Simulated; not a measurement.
Reaction (substitution at a C–C bond): `BCCO` + `N#CO` → `N#COCO` + `BC`

Isolated molecules relaxed with PBE0-D4/def2-TZVP; ΔE leaves out vibrations. CBS: MP2 limit from def2 TZ/QZ plus the TZ coupled-cluster correction, frozen cores. This one scheme is used for every species. DFT in def2-TZVPP. HSE06 is defined as in plane-wave codes. One conformer a species, not always the lowest.

Question: Is it downhill or uphill in electronic energy at CCSD(T)/CBS, and by how much? (Estimate.)

Answer: the program gave: Uphill: ΔE = +8.1 kJ/mol.

Question: What do these levels give: B97M-V, HSE06-D4, B2PLYP, HSE06, HF/def2-QZVPP, CCSD/CBS(def2)? (An estimate is asked.)

Answer: the program gave: B97M-V -0.5, HSE06-D4 4.8, B2PLYP -0.2, HSE06 3.9, HF/def2-QZVPP -4.3, CCSD/CBS(def2) 9.2 kJ/mol.

Largest T1 diagnostic among the species: 0.014.

In def2-TZVPP, CCSD(T) changes the Hartree–Fock value by +9.5 kJ/mol (the triples alone add −1.1 kJ/mol) and MP2 changes it by +11.4 kJ/mol. From PBE to PBE0 (25 % exact exchange), in def2-TZVPP and without D4, ΔE moves by +3.4 kJ/mol.

Wall-clock times of runs on species here (4 to 11 atoms): PBE0-D4/def2-TZVPP single point (4 runs), 1.3 to 3.3 s each; PBE0-D4/def2-TZVP vibrational analysis (4 runs), 22 s to 2 min each. They ran on 2 threads of various AMD EPYC, Arm Neoverse and Intel Xeon processors (where recorded). Some hosts were shared, and the program was a development build.
